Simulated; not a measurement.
Reaction (substitution at a C–B bond): `BC(F)C[SiH3]` + HCl → `FC(Cl)C[SiH3]` + BH₃

Computed with an electronic-structure code on PBE0-D4/def2-TZVP structures; ΔE is electronic, products minus reactants. CCSD(T)/CBS adds triple-zeta CCSD(T) − MP2 to the extrapolated MP2 energy (def2 sets, frozen cores). This one scheme is used for every species. DFT in def2-TZVPP. B3LYP here is the variant with VWN-RPA as its local correlation; programs differ in this. Each species was taken in one conformer, which may not be the lowest.

```json
{"level": "r2SCAN-D4", "ΔE (kcal/mol)": "12.3", "difference from CCSD(T)/CBS": "0.5"}
{"level": "B3LYP-D4", "ΔE (kcal/mol)": "11.4", "difference from CCSD(T)/CBS": "-0.4"}
{"level": "ωB97X-V", "ΔE (kcal/mol)": "10.9", "difference from CCSD(T)/CBS": "-0.9"}
{"level": "PBE", "ΔE (kcal/mol)": "12.6", "difference from CCSD(T)/CBS": "0.8"}
{"level": "B3LYP", "ΔE (kcal/mol)": "11.2", "difference from CCSD(T)/CBS": "-0.6"}
{"level": "MP2/def2-TZVPP", "ΔE (kcal/mol)": "11.6", "difference from CCSD(T)/CBS": "-0.2"}
{"level": "SCS-MP2/def2-TZVPP", "ΔE (kcal/mol)": "10.5", "difference from CCSD(T)/CBS": "-1.3"}
{"level": "CCSD/def2-TZVPP", "ΔE (kcal/mol)": "11.9", "difference from CCSD(T)/CBS": "0.1"}
{"level": "HF/def2-QZVPP", "ΔE (kcal/mol)": "8.3", "difference from CCSD(T)/CBS": "-3.5"}
{"level": "MP2/def2-QZVPP", "ΔE (kcal/mol)": "11.6", "difference from CCSD(T)/CBS": "-0.2"}
{"level": "CCSD(T)/CBS", "ΔE (kcal/mol)": "11.8", "difference from CCSD(T)/CBS": "0"}
```

Largest T1 diagnostic among the species: 0.012.

In def2-TZVPP, CCSD(T) changes the Hartree–Fock value by +3.6 kcal/mol (the triples alone add +0.0 kcal/mol) and MP2 changes it by +3.4 kcal/mol.

CCSD(T)/CBS has its own doubt, a few kJ/mol and more with outer-core shells, so smaller differences from it don't rank the levels.

Wall times of runs on species here (2 to 13 atoms): PBE0-D4/def2-TZVPP single point (4 runs), 0.2 to 6.5 s each; B3LYP-D4/def2-TZVPP single point (4 runs), 0.25 to 10 s each; r2SCAN-D4/def2-TZVPP single point (4 runs), 0.6 to 10 s each; wB97X-V/def2-TZVPP single point (4 runs), 0.6 to 14 s each; PBE0-D4/def2-TZVP relaxation (4 runs), 0.65 to 96 s each; CCSD(T)/def2-TZVPP single point (4 runs), 0.25 s to 6.1 min each. They ran on 2 to 4 threads of Arm Neoverse V1 (where recorded). Some hosts were shared, and the program was a development build.
